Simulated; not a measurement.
The numbers below are computed, except where a source is named.
Rf102+, configuration [He].

Code: a radial shooting solver on a logarithmic mesh with Libxc functionals. Model: scalar-relativistic Kohn-Sham, PBE, spin-unpolarised, spherical densities, finite nucleus; Fermi nuclear charge, rms radius 5.95 fm (estimated from 0.836 A^(1/3) + 0.57 fm).

Energy parts (eV):
part                      energy
total                 -352776.55
kinetic                531539.56
electron-nucleus      -886632.96
Hartree                  4726.69
exchange-correlation    -2409.83

Orbitals (lengths in bohr, moments of r in powers of bohr; r(max) is where P^2 peaks):
[
 {"orbital": "1s", "occ.": "2", "eigenvalue (eV)": "-174344.0", "r(max)": "0.006336", "<r^4>": "9.635e-08"},
 {"orbital": "2s", "occ.": "0", "eigenvalue (eV)": "-45191.26", "r(max)": "0.03850", "<r^4>": "0.00001066"},
 {"orbital": "2p", "occ.": "0", "eigenvalue (eV)": "-38714.19", "r(max)": "0.03382", "<r^4>": "0.00001042"}
]

The highest occupied level is 1s at -174344 eV. The electron density at the nucleus is 1.603e+07 e/bohr^3 (large components only).

The calculation behind this took 5.3 s on one thread of Arm Neoverse N1. The host was shared, so the time is rough.
